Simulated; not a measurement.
A structure relaxed at r2SCAN-D4/def2-TZVP, charge 0, doublet:

```xyz
4

B    -0.5375   -1.1592   -1.1478
B    -0.2206    1.1532    0.4942
B     0.9306    0.0964    0.8554
C    -0.1725   -0.0904   -0.2018
```

Q: Give its formula and point group.

A: B3C. Point group Cs (tolerance 0.1 Å).

Q: Summarise the bond lengths by kind (pairs closer than 1.2 times the sum of covalent radii, bridged metal pairs left out).

A: 3 × B–C 1.43 to 1.54 Å; 1 × B–B 1.60 Å.

The charge 0 doublet is spin-contaminated (final ⟨S²⟩ up to 1.48, 0.75 for a pure state). Another isomer (doublet) lies 1.22 eV lower at PBE0-D4/def2-TZVP; other spin states weren't run for this one.

The r2SCAN-D4/def2-TZVP relaxation behind this (4 atoms in its input) took 8 s on 4 threads of Arm Neoverse V2. The host was shared, and the program was a development build.
